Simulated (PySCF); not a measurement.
Vertical excitations of a molecule C3H6N2Si from TDA-PBE/def2-SVPD run with PySCF, as energy in eV (oscillator strength): 4.10 (0.002), 5.75 (0.002), 5.78 (0.003), 5.80 (0.016), 5.90 (0.001), 5.98 (0.042), 6.15 (0.029), 6.32 (0.071), 6.38 (0.084), 6.56 (0.127). Lowest triplet (TDA): 3.50 eV. Coordinates come from a TPSSh-D3(BJ)/def2-SVP optimisation. One conformer was computed; it need not be the lowest.

### Question
Pick the molecule that these values belong to.
(A) C[SiH2]/C=N/C#N
(B) C[SiH2]/N=C/C#N
(C) N#CC/C=N/[SiH3]
(D) [SiH3]c1c[nH]cn1

### Answer
C, N#CC/C=N/[SiH3]
